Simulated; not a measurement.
Computed with an electronic-structure code on PBE0-D4/def2-TZVP structures; ΔE is electronic, products minus reactants. CCSD(T)/CBS adds triple-zeta CCSD(T) − MP2 to the extrapolated MP2 energy (def2 sets, frozen cores). This one scheme is used for every species. DFT in def2-TZVPP. B3LYP here is the variant with VWN-RPA as its local correlation; programs differ in this. One conformer a species, not always the lowest.

`CN([SiH2]O)[SiH](F)F` + HCl → `F[SiH](F)Cl` + `CN[SiH2]O`  (ligand exchange at the Si–N bond)

```json
{"level": "PBE-D4", "ΔE (kJ/mol)": "-24.4", "difference from CCSD(T)/CBS": "-7.4"}
{"level": "PBE0-D4", "ΔE (kJ/mol)": "-22.6", "difference from CCSD(T)/CBS": "-5.6"}
{"level": "B3LYP-D4", "ΔE (kJ/mol)": "-18.9", "difference from CCSD(T)/CBS": "-1.9"}
{"level": "ωB97X-V", "ΔE (kJ/mol)": "-20.4", "difference from CCSD(T)/CBS": "-3.4"}
{"level": "ωB97M-V", "ΔE (kJ/mol)": "-19.9", "difference from CCSD(T)/CBS": "-2.9"}
{"level": "PBE0", "ΔE (kJ/mol)": "-28.9", "difference from CCSD(T)/CBS": "-11.9"}
{"level": "HF/def2-TZVPP", "ΔE (kJ/mol)": "-27.6", "difference from CCSD(T)/CBS": "-10.6"}
{"level": "CCSD/def2-TZVPP", "ΔE (kJ/mol)": "-15.0", "difference from CCSD(T)/CBS": "2.0"}
{"level": "HF/def2-QZVPP", "ΔE (kJ/mol)": "-27.5", "difference from CCSD(T)/CBS": "-10.5"}
{"level": "MP2/CBS(def2)", "ΔE (kJ/mol)": "-19.9", "difference from CCSD(T)/CBS": "-2.9"}
{"level": "CCSD(T)/CBS", "ΔE (kJ/mol)": "-17.0", "difference from CCSD(T)/CBS": "0"}
```

Largest T1 diagnostic among the species: 0.012.

The D4 term adds +10.7 kJ/mol with B3LYP and +6.3 kJ/mol with PBE0; it sums over pairs of atoms, weighted by their polarisabilities, and B3LYP, whose exchange is more repulsive, gets the larger term. In def2-TZVPP, CCSD(T) changes the Hartree–Fock value by +13.9 kJ/mol (the triples alone add +1.3 kJ/mol) and MP2 changes it by +11.1 kJ/mol.

CCSD(T)/CBS has its own doubt, a few kJ/mol and more with outer-core shells, so smaller differences from it don't rank the levels.

Wall-clock times of runs on species here (2 to 14 atoms): CCSD(T)/def2-QZVPP single point, 0.95 s on 2 threads; B3LYP-D4/def2-TZVPP single point (4 runs), 0.25 to 4.8 s each on 2 threads, plus one NVIDIA H100 GPU for one of the runs; MP2/def2-QZVPP single point (3 runs), 6.5 to 23 s each on 2 threads, plus one NVIDIA H100 GPU for one of the runs; PBE0-D4/def2-TZVP vibrational analysis (3 runs), 1.5 s to 2.4 min each on 2 threads. They ran on AMD EPYC 7R13 or Arm Neoverse V2 (where recorded). Some hosts and some GPUs were shared, so the times are rough. The program was a development build.
